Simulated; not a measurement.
Two structures of C$_{3}$H$_{16}$AlNSi$_{2}$, closed shell, reached by relaxing down either side of one saddle point (PBE0-D4/def2-TZVP). Energies are electronic, without zero-point energy. Program: an electronic-structure code. Basis: def2-TZVPP and def2-QZVPP. Cores are frozen in the correlated methods. Extrapolation: Hartree–Fock as exp(−7.88 √X), correlation as X^−2.97. First:

Al1  (-0.047, -0.946, 0.253)
C2  (1.694, -1.484, 1.031)
C3  (-0.504, -1.688, -1.524)
C4  (-1.586, -0.825, 1.492)
H5  (1.456, 1.019, 0.227)
N6  (0.503, 1.084, -0.131)
Si7  (0.560, 1.434, -1.877)
Si8  (-0.421, 2.221, 0.885)
H9  (2.529, -1.379, 0.327)
H10  (1.953, -0.919, 1.935)
H11  (1.680, -2.538, 1.328)
H12  (0.317, -1.728, -2.246)
H13  (-1.355, -1.203, -2.013)
H14  (-0.810, -2.729, -1.355)
H15  (-2.463, -0.317, 1.078)
H16  (-1.905, -1.857, 1.691)
H17  (-1.373, -0.381, 2.469)
H18  (1.494, 0.486, -2.518)
H19  (-0.819, 1.330, -2.395)
H20  (1.056, 2.823, -2.067)
H21  (0.096, 3.595, 0.649)
H22  (-1.833, 2.147, 0.459)
H23  (-0.223, 1.857, 2.303)
(Å)

Second:

```csv
atom,x (Å),y (Å),z (Å)
Al1,-0.7729,-0.4874,-0.1436
C2,1.9083,-1.3469,1.1101
C3,-0.6121,-1.7424,-1.6273
C4,-1.6277,-0.8627,1.5671
H5,1.7684,-0.3561,0.6709
N6,-0.2392,1.2231,-0.4496
Si7,0.5059,1.6079,-1.9608
Si8,-0.4183,2.3907,0.8122
H9,2.9541,-1.6277,0.9892
H10,1.6506,-1.3168,2.1674
H11,1.2945,-2.0953,0.6036
H12,0.3485,-1.6547,-2.1437
H13,-1.3888,-1.5589,-2.3774
H14,-0.7206,-2.7793,-1.2968
H15,-2.6749,-0.5415,1.5566
H16,-1.6202,-1.9324,1.7946
H17,-1.1472,-0.3400,2.3991
H18,1.8241,0.9253,-2.1134
H19,-0.3422,1.1725,-3.1045
H20,0.7319,3.0738,-2.0673
H21,-0.1024,3.7525,0.3052
H22,-1.8082,2.3917,1.3461
H23,0.4883,2.1047,1.9624
```

(1) Which bonds change from the first to the second?

(2) Give the saddle point's structure and its height above each. (Judge from chemistry; the value comes from the calculation.)

T1 diagnostic: at most 0.011. The start structure is not quite a true minimum (one mode of 35i cm⁻¹).

Results:

(1) C₃H₉Al ([CH3][Al]([CH3])[CH3]) + Si₂NH₇ ([SiH3][NH][SiH3]) → C₂H₁₂AlNSi₂ ([CH3][Al]([CH3])[N]([SiH3])[SiH3]) + CH₄; bonds formed: C2–H5; dative contacts that become bonds: Al1–N6; bonds broken: Al1–C2, H5–N6.

(2) By the calculation: 21.40 kcal/mol above the first and 35.41 kcal/mol above the second (CCSD(T) at an estimated basis limit (MP2 extrapolated from triple and quadruple zeta, plus CCSD(T) − MP2 in triple zeta)).
```
23
angstrom
Al -0.3515 -0.8300 0.1119
C 1.6364 -1.0144 0.8767
C -0.5321 -1.8467 -1.5497
C -1.6467 -0.9557 1.5726
H 1.0776 0.2276 0.3197
N 0.2381 1.0417 -0.2130
Si 0.6618 1.4679 -1.8529
Si -0.3231 2.2584 0.9073
H 2.5192 -1.0579 0.2343
H 1.9199 -0.6201 1.8554
H 1.3556 -2.0649 1.0545
H 0.3540 -1.8023 -2.1891
H -1.3823 -1.4986 -2.1459
H -0.7172 -2.9037 -1.3289
H -2.6084 -0.5088 1.2989
H -1.8472 -2.0058 1.8125
H -1.3140 -0.4728 2.4956
H 1.6850 0.5058 -2.3367
H -0.5212 1.4122 -2.7505
H 1.2248 2.8435 -1.8912
H 0.3383 3.5586 0.6193
H -1.7949 2.4422 0.8154
H 0.0278 1.8241 2.2838
```

The step is the kind of exchange with an N–H group that builds nitride films in atomic layer and chemical vapour deposition. Here a small cluster stands in for the surface site.

Labels in which every atom is bracketed show which atoms are joined, not bond orders.

For scale, one of the runs: CCSD(T)/def2-TZVPP, 474 basis functions, launched by `dft run in.yaml --threads 4 --pin off --events-out ev --progress --plain --max-ram 63488MiB --backend cuda --devices 0, --max-vram 37GiB`. Hardware: 4 CPU threads of an AMD EPYC 7R13 and a share of one NVIDIA H100, shared host. Wall time 28 s; peak host memory 1.3 GiB.
